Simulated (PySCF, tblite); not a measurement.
Isomers of C5H7O2Si (doublet state). Computed values, GFN2-xTB/tblite, gas phase, harmonic and unscaled. This tight-binding method is rough: wavenumbers can miss measured ones by several per cent, in bad cases by 10 to 20. Modes of hydrogen on silicon can be 10 to 20 % off. One conformer each. Open shells enter through the occupations alone, without spin polarisation, and single modes of such species can be off by tens of per cent.

Electronic energies: B3LYP/pcH-1 single points on the GFN2-xTB geometries (PySCF, gas phase).

| SMILES | electronic energy, lowest = 0 (kJ/mol) |
| --- | --- |
| C#C[Si@@]1(O)O[CH][C@H]1C | 9.5 |
| C=[C]C(=O)C(=O)C[SiH3] | 219.5 |
| C#C[Si@@]1(O)OC[C]1C | 0.0 |

**Question.** How do GFN2-xTB zero-point energies change the relative energies?

**Answer.** 
| SMILES | ZPE (kJ/mol) | of it from modes above 1550 cm⁻¹ | electronic (kJ/mol) | with ZPE, lowest = 0 (kJ/mol) | lowest mode (cm⁻¹) | rings |
| --- | --- | --- | --- | --- | --- | --- |
| C#C[Si@@]1(O)OC[C]1C | 276.1 | 142.9 | 0.0 | 0.0 | 62 | 1 |
| C#C[Si@@]1(O)O[CH][C@H]1C | 275.9 | 145.3 | 9.5 | 9.2 | 72 | 1 |
| C=[C]C(=O)C(=O)C[SiH3] | 256.9 | 134.7 | 219.5 | 200.3 | 56 | 0 |

The zero-point energies span 19.2 kJ/mol, from `C=[C]C(=O)C(=O)C[SiH3]` to `C#C[Si@@]1(O)OC[C]1C`. The order is unchanged.

**Question.** And how do the electronic energies of GFN2-xTB itself compare?

**Answer.** `C#C[Si@@]1(O)OC[C]1C` 0.0; `C#C[Si@@]1(O)O[CH][C@H]1C` 18.3; `C=[C]C(=O)C(=O)C[SiH3]` 94.3 kJ/mol, lowest = 0. Against the energies above, taken from the same isomer `C#C[Si@@]1(O)OC[C]1C`, the largest difference is 125.2 kJ/mol.

**Question.** What do entropy and thermal enthalpy add at 298.15 K and 1 bar (rigid rotor, harmonic oscillator, one conformer each)?

**Answer.** 
```json
{"SMILES": "C#C[Si@@]1(O)OC[C]1C", "point group": "C1", "symmetry number": "1", "S (J/(mol K))": "423.4", "H − H(0) (kJ/mol)": "29.93", "ZPE + H − H(0) − TS (kJ/mol)": "179.8"}
{"SMILES": "C#C[Si@@]1(O)O[CH][C@H]1C", "point group": "C1", "symmetry number": "1", "S (J/(mol K))": "416.2", "H − H(0) (kJ/mol)": "29.60", "ZPE + H − H(0) − TS (kJ/mol)": "181.4"}
{"SMILES": "C=[C]C(=O)C(=O)C[SiH3]", "point group": "C1", "symmetry number": "1", "S (J/(mol K))": "407.5", "H − H(0) (kJ/mol)": "28.04", "ZPE + H − H(0) − TS (kJ/mol)": "163.4"}
```

S holds R ln(2S + 1) for the spin.

Wall-clock times with 15 atoms in the input: PySCF (3 runs), 76 s to 1.8 min each. They ran on one thread of Arm Neoverse V1 or Arm Neoverse V2. The hosts were shared with other jobs, which can slow a run.
